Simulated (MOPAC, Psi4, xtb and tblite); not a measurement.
Relaxed torsion scan: C6H6OS, SMILES C=Cc1sc(O)cc1. Scanned: dihedral C1–C2–C3–S8; all other coordinates were relaxed at GFN2-xTB. Points at φ and −φ are mirror images. Heavy atoms are numbered in the order of the SMILES C=Cc1ccc(O)s1, hydrogens after them in the order of the atoms that carry them; the mirror image has the same energies with the sign of each dihedral reversed.

- GFN2-xTB (xtb and tblite)
- PM7, restricted, heats of formation // GFN2-xTB (MOPAC)
- PBE-D3(BJ)/def2-SVP // GFN2-xTB (Psi4)

Energies relative to the lowest point of each profile, in kJ/mol:

| φ / ° | GFN2-xTB | PM7 |
|---|---|---|
| -160 | 5.6 | 0.0 |
| -120 | 18.1 | 2.4 |
| -100 | 25.2 | 2.8 |
| -60 | 19.0 | 1.7 |
| -40 | 9.6 | 1.1 |
| -20 | 2.5 | 0.5 |
| 0 | 0.0 | 0.2 |
| 40 | 9.6 | 1.1 |
| 60 | 19.0 | 1.7 |
| 80 | 25.8 | 2.1 |
| 160 | 5.6 | 0.0 |
| 180 | 4.0 | 0.0 |

Q: What does PBE-D3(BJ)/def2-SVP give at the same points?

A: -160: 8.9; -120: 22.3; -100: 30.9; -60: 23.3; -40: 11.7; -20: 3.1; 0: 0.0; 40: 11.7; 60: 23.3; 80: 31.8; 160: 8.9; 180: 7.5 (kJ/mol).
